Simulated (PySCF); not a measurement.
## Input and output

Ac(amd)3 (singlet). PySCF 2.14.0, RKS BP86, Ac Stuttgart RSC 1997 with ECP60, N def2-SVP, C def2-SVP, H def2-SVP; non-relativistic Hamiltonian with scalar-relativistic core potentials where named; density fitting; no spin-orbit coupling. Purpose: all atoms moved at random, sigma 0.1 A.

```python
mol = gto.M(atom='''
Ac    -0.06869     0.17327    -0.24154
N      2.37050     0.24996     1.29688
N      2.37807    -0.24161    -1.24281
C      3.12879     0.00323     0.17406
H      4.08960    -0.01756    -0.05530
H      2.93213     0.33042     1.99581
H      3.19332    -0.45191    -1.91551
N     -1.45173     1.89681     1.24646
N     -0.95600     2.16867    -1.31994
C     -1.47481     2.59271     0.03248
H     -1.93433     3.50302    -0.18811
H     -1.80115     2.26643     1.94792
H     -1.10442     2.75878    -1.81341
N     -1.01275    -2.05808     1.14957
N     -1.56725    -1.97269    -1.19687
C     -1.55933    -2.51841     0.06366
H     -2.04779    -3.49401    -0.00442
H     -1.20040    -2.77889     1.95484
H     -1.91376    -2.41014    -1.88379''',
    basis={'Ac': 'Stuttgart RSC 1997', 'N': 'def2-SVP', 'C': 'def2-SVP', 'H': 'def2-SVP'},
    ecp={'Ac': 'Stuttgart RSC 1997'},
    charge=0, spin=0)
mf = dft.RKS(mol, xc='B88,P86')
mf.grids.atom_grid = (50, 194)  # f atoms: unpruned, at least (60, 302)
mf = mf.density_fit()  # fitting sets: Ac AutoAux, N def2-universal-JKFIT, C def2-universal-JKFIT, H def2-universal-JKFIT
mf.conv_tol = 1e-08; mf.max_cycle = 55
mf.kernel(dm0)  # dm0: converged density of the relaxed state
mf.nuc_grad_method().kernel()
```

Run from Python with OMP_NUM_THREADS=4; the lines above give its settings. Where DIIS fails, smearing, a level shift and second-order steps follow.
It took 41 s on 4 threads of Intel(R) Xeon(R) CPU @ 2.80GHz (Skylake/Cascade Lake), on a shared host, from an already converged density.

Where do the frontier levels lie, over both spins?

HOMO -4.67 eV, LUMO -1.88 eV. 

What are the Mulliken charges and spins?


```json
{"atom": "Ac1", "charge (e)": "0.807", "spin (e)": "0.000"}
{"atom": "N2", "charge (e)": "-0.235", "spin (e)": "0.000"}
{"atom": "N3", "charge (e)": "-0.429", "spin (e)": "0.000"}
{"atom": "C4", "charge (e)": "0.120", "spin (e)": "0.000"}
{"atom": "H5", "charge (e)": "0.008", "spin (e)": "0.000"}
{"atom": "H6", "charge (e)": "0.092", "spin (e)": "0.000"}
{"atom": "H7", "charge (e)": "0.133", "spin (e)": "0.000"}
{"atom": "N8", "charge (e)": "-0.224", "spin (e)": "0.000"}
{"atom": "N9", "charge (e)": "-0.224", "spin (e)": "0.000"}
{"atom": "C10", "charge (e)": "0.105", "spin (e)": "0.000"}
{"atom": "H11", "charge (e)": "0.037", "spin (e)": "0.000"}
{"atom": "H12", "charge (e)": "0.085", "spin (e)": "0.000"}
{"atom": "H13", "charge (e)": "0.005", "spin (e)": "0.000"}
{"atom": "N14", "charge (e)": "-0.304", "spin (e)": "0.000"}
{"atom": "N15", "charge (e)": "-0.301", "spin (e)": "0.000"}
{"atom": "C16", "charge (e)": "0.091", "spin (e)": "0.000"}
{"atom": "H17", "charge (e)": "-0.002", "spin (e)": "0.000"}
{"atom": "H18", "charge (e)": "0.156", "spin (e)": "0.000"}
{"atom": "H19", "charge (e)": "0.078", "spin (e)": "0.000"}
```

What forces act on the atoms (eV/Å)?


```
Ac    1.15  -2.19   0.24
N    -2.90  -1.46  -9.56
N     2.53   0.64   4.18
C   -10.10  -0.16  -2.25
H     5.66  -0.08  -0.01
H     4.83   0.92   6.71
H    -1.38   0.39   0.96
N     5.55  -3.90 -13.85
N     3.54 -17.58  19.50
C     1.38  -3.51  -0.66
H    -1.35   2.50   0.64
H    -4.82   5.37   9.03
H    -4.63  17.99 -14.97
N     0.11  -0.38   2.06
N     5.20   6.76   9.43
C    -1.06  -1.09  -3.90
H    -0.44  -1.02   0.82
H     0.58   1.81  -1.57
H    -3.85  -5.03  -6.78
```
Forces carry noise of the integration grid, about 0.01 to 0.03 eV/Å.

How does its energy compare with the relaxed singlet of charge +0 in vacuum?

It lies 7.590 eV higher.
